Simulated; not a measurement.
Results of a calculation; reference values are marked as such.
Valence configurations of neutral seaborgium (all share [Rn]). Level of theory: scalar-relativistic Kohn-Sham, PBE, spin-unpolarised, spherical densities, finite nucleus; Fermi nuclear charge, rms radius 5.97 fm (estimated from 0.836 A^(1/3) + 0.57 fm) (a radial shooting solver on a logarithmic mesh with Libxc functionals). Order these by energy: 5f12 6d4 7s2 7p2; 5f14 6d4 7s2; 5f14 6d4 7p2; 5f14 6d3 7s2 7p1; 5f14 6d2 7s2 7p2; 5f14 6d3.5 7s2 7p0.5; 5f14 6d4 7s1 7p1; 5f14 6d3.5 7s0.5 7p2; 5f13 6d4 7s2 7p1; 5f13 6d5 7s2.

Answer. From the lowest, in eV above it: 5f14 6d4 7s2 0.000; 5f14 6d3.5 7s2 7p0.5 1.419; 5f14 6d3 7s2 7p1 3.192; 5f14 6d4 7s1 7p1 5.905; 5f14 6d2 7s2 7p2 7.832; 5f14 6d3.5 7s0.5 7p2 11.027; 5f14 6d4 7p2 12.260; 5f13 6d5 7s2 28.399; 5f13 6d4 7s2 7p1 32.552; 5f12 6d4 7s2 7p2 73.320. NIST lists [Rn] 5f14 6d4 7s2 as the ground configuration; this level of theory agrees among the configurations tried. The energies are those of spherical spin-averaged densities, not of single terms.

Cost: 10 timed runs behind this needed 0.18 to 0.2 s of wall time each (median 0.19 s), on one thread of Arm Neoverse V2. The hosts were shared, so the times are rough.
